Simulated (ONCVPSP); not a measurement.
# Pseudopotential generation for thorium: ONCV, PBE, fully relativistic.

* Element: Th (Z = 90)
* Generator: ONCVPSP 4.0.1
* Type: optimised norm-conserving Vanderbilt (ONCV)
* Functional: PBE
* Relativity: fully relativistic
* Frozen core: [Xe] 4f14 5d10
* Valence charge: 12
* Reference configuration: 6s2 6p6 6d2.5 7s1.5
* Partial waves: 6s+7s: rc 2.50 bohr, ncon 5, nbas 10, qcut 5.3 1/bohr, 2 projectors; 6p: rc 2.10 bohr, ncon 4, nbas 8, qcut 3.3 1/bohr, 1 projector; 6d: rc 2.80 bohr, ncon 3, nbas 8, qcut 3.3 1/bohr, 2 projectors, debl 0.4 Ha; f scattering state at 0.24 Ha: rc 2.95 bohr, ncon 3, nbas 8, qcut 4.3 1/bohr, 2 projectors, debl 1.6 Ha
* Local potential: polynomial inside 1.40 bohr (lpopt 2, dvloc0 4 Ha)
* Core correction: Teter function, fcfact 2.25, rcfact 1.65

Open shells are filled in proportion to 2j + 1.

In the f channel the program set the typed energies aside and used -0.107, 1.493 Ha (j = l + 1/2; the other j can differ).

Q: Does the generator finish with these settings?

A: Yes, a potential is produced and its reference levels are reproduced.

Q: Estimate the cutoffs (Ha) at which the residual kinetic energy of the hardest occupied pseudo-wave falls to 1 and 0.1 mHa per electron.

A: 37 Ha and 47 Ha.

Q: Does the potential have ghost states?

A: No bound ghost flagged; GHOST(+) flagged for s at 133.3 eV.

Q: Which valence shell sets the plane-wave cutoff?

A: 6p: 37 Ha for 1 mHa per electron, against 10 Ha for 6s.

Q: Tests: 6s2 6p6 6d2 7s2; 6s2 6p6 6d2 7s1; 6s2 6p6 6d2 7s0; 5f1 6s2 6p6 6d2 7s0. Which has the largest error in its energy relative to the reference configuration, and how large is it?

A: 5f1 6s2 6p6 6d2 7s0, with +544 meV (all-electron minus pseudo) on +7.45 eV.

Cost: the ONCVPSP run behind this took 7.4 s of wall time on one thread (processor not recorded).
